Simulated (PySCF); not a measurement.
Geometry (Å), X unknown:
| atom | x | y | z |
| --- | --- | --- | --- |
| X1 | 0.04 | 2.53 | 0.00 |
| Cl2 | 1.67 | 2.51 | 1.63 |
| Cl3 | 0.08 | 4.80 | -0.02 |
| Cl4 | -1.59 | 2.54 | -1.63 |
| N5 | 0.01 | 0.44 | 0.00 |
| C6 | -0.16 | -0.23 | -1.15 |
| C7 | -0.19 | -1.61 | -1.18 |
| C8 | -0.04 | -2.32 | 0.01 |
| C9 | 0.13 | -1.61 | 1.19 |
| C10 | 0.16 | -0.23 | 1.16 |
| H11 | -0.32 | 0.38 | -2.04 |
| H12 | -0.33 | -2.12 | -2.14 |
| H13 | -0.07 | -3.41 | 0.01 |
| H14 | 0.24 | -2.12 | 2.15 |
| H15 | 0.33 | 0.38 | 2.05 |

Total charge 0, multiplicity 1, PBE0-D3(BJ)/def2-SVP geometry.

GIAO shieldings of the other atoms, PBE0, x2c-TZVPall-2c with free s on X and pcSseg-1 elsewhere, two-component X2C with screened spin–orbit coupling, gas phase (PySCF).

```
  atoms  spin-free (ppm)  with spin–orbit (ppm)
Cl2/Cl4            637.0                  631.2
    Cl3            805.8                  770.9
     N5             -6.9                  -13.9
 C6/C10             25.9                   27.8
  C7/C9             53.3                   53.0
     C8             36.7                   37.2
H11/H15            21.67                  21.45
H12/H14            23.65                  23.65
    H13            23.17                  23.14
```

The difference holds spin–orbit coupling and the nuclei's own spin-dependent field terms, which count from fluorine on.

Question: What is X, and roughly what is its own shielding with spin–orbit coupling?

Answer: X is gold (Au); σ = 9273 ppm at X1. The compound is SMILES [Cl][Au]([Cl])([Cl])<-[n]1ccccc1, C5H5AuCl3N.

Run times: of two timed runs behind this (inputs of 15 atoms), the shorter needed 9.7 min of wall time and the longer 43 min, on one thread of Arm Neoverse N1. The hosts were shared with other jobs, which can slow a run.
